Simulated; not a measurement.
Molecule: C₃H₆O, charge 0, multiplicity 1. 
Coordinates optimised at B3LYP-D3(BJ)/def2-TZVP:
SMILES: CCC=O
```xyz
10

C     -1.5238     0.0613     0.0765
C     -0.3288    -0.3284    -0.7795
C      1.0078    -0.0772    -0.1359
O      1.1675     0.3908     0.9614
H     -1.5255    -0.4909     1.0163
H     -1.4953     1.1225     0.3239
H     -2.4572    -0.1461    -0.4476
H     -0.3236     0.2053    -1.7384
H     -0.3534    -1.3908    -1.0534
H      1.8839    -0.3607    -0.7585
```

Basis-set convergence of Hartree-Fock and MP2 correlation energies (hartree) with the program. Cores are frozen in the correlated levels unless marked. Spin-orbit coupling is left out. Non-relativistic.

```
basis        functions       E(HF)  E(corr, MP2)
-----------  ---------  ----------  ------------
aug-cc-pVDZ        146  -191.97866      -0.62656
aug-cc-pVTZ        322  (withheld)    (withheld)
```

Task: Complete the blanks.

Result: 
- aug-cc-pVTZ, E(HF): -192.02592
- aug-cc-pVTZ, E(corr, MP2): -0.75360
